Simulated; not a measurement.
Ideal-gas functions of Cl2FH2Si2, SMILES `F[SiH](Cl)[SiH]Cl` radical at 600 K and 1 bar, from a frequency run at PBE0-D4/def2-TZVP.

Molar mass 148.09 g/mol, point group C1 (symmetry number 1), electronic degeneracy 2, moments of inertia 123.828, 572.22, 661.661 u Å². Harmonic wavenumbers (cm⁻¹, unscaled): 35, 71, 145, 194, 256, 424, 485, 549, 566, 724, 767, 810, 903, 2205, 2235.

Use S(trans) = R[1.5 ln M + 2.5 ln T − 1.1517]; rotational temperatures θ = 24.2544 K / I; S(rot) = R[ln(√π/σ · √(T³/θAθBθC)) + 1.5]; for each mode x = 1.438777 ν̃/T, S = R[x/(eˣ − 1) − ln(1 − e⁻ˣ)] and H = RT x/(eˣ − 1); 1 cm⁻¹ = 0.0119627 kJ/mol; R = 8.31446 J/(mol·K).

Problem. By hand: the entropy, in J/(mol·K).

Solution. Translation 185.7. Rotation: θ = 0.1959, 0.0424, 0.0367 K, giving 130.7. Vibration, mode by mode: 28.92, 23.04, 17.14, 14.75, 12.50, 8.53, 7.51, 6.60, 6.38, 4.70, 4.33, 3.99, 3.35, 0.27, 0.25, in all 142.3. Electronic 5.8. Sum 464.5 J/(mol·K).

Problem. By hand: H − E and G − E in kJ/mol, counted from the electronic energy.

Solution. Zero-point energy ½ × 10369 × 0.0119627 = 62.0; thermal vibration 38.2; translation, rotation and pV give 4 RT = 20.0. H − E = 120.2 kJ/mol, and G − E = 120.2 − 600 × 464.5/1000 = -158.5 kJ/mol.

Vibration gives 31 % of the entropy, 69.1 J/(mol·K) of it from the modes under 150 cm⁻¹: soft modes count most, and the harmonic formula is weakest for them. The sum counts one conformer and one mirror image; others add a mixing term.

Wall-clock times of runs on this molecule (7 atoms): PBE0-D4/def2-TZVP relaxation, 20 s; PBE0-D4/def2-TZVP vibrational analysis, 49 s. They ran on 4 threads (processor not recorded). The program was a development build.
